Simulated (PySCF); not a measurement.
A GIAO shielding run with PySCF 2.14 (density fitting, non-relativistic, gas phase) on `FC(C/C=C/F)F`, C₄H₅F₃:

```
$ OMP_NUM_THREADS=1 python probes_run.py task.json out

{"job": {"kind": "nmr", "xc": "PBE0", "basis": "cc-pVTZ", "pop": true}, "charge": 0, "multiplicity": 1}
F      2.972302     0.605745     0.776342
C      1.909687     0.446101    -0.003411
C      0.847118    -0.259464     0.367300
C     -0.343697    -0.447047    -0.514013
C     -1.620877     0.081774     0.101203
F     -1.870100    -0.552818     1.271103
F     -1.508261     1.400610     0.366054
H      2.015120     0.953135    -0.968845
H      0.839463    -0.717945     1.360470
H     -0.507453    -1.518294    -0.722834
H     -0.201798     0.052665    -1.485063
H     -2.497002    -0.063164    -0.556526
```

Hardware: 1 thread of an Arm Neoverse V2, shared host. The job also computes population analyses, field gradients.

(1) How large is the calculation?

(2) How long does it take, and how much memory does it need?

(3) And these other runs on the same molecule and hardware: GIAO shielding at PBE0/6-311+G(2d,p); GIAO shielding at PBE0/6-31G*; GIAO shielding at PBE0/IGLO-III; GIAO shielding at PBE0/aug-cc-pVDZ; GIAO shielding at PBE0/cc-pVDZ; GIAO shielding at PBE0/def2-SVP?

## Answers

(1) 56 electrons, 280 basis functions and 689 auxiliary functions.

(2) 32 s of wall time, with 13 SCF cycles and 4 response iterations; peak memory 1.1 GiB. Times on a shared host scatter by some tens of per cent.

(3) PBE0/6-311+G(2d,p): 219 functions, 21 s; PBE0/6-31G*: 108 functions, 7.4 s; PBE0/IGLO-III: 295 functions, 35 s; PBE0/aug-cc-pVDZ: 206 functions, 21 s; PBE0/cc-pVDZ: 123 functions, 9.1 s; PBE0/def2-SVP: 123 functions, 8.7 s.
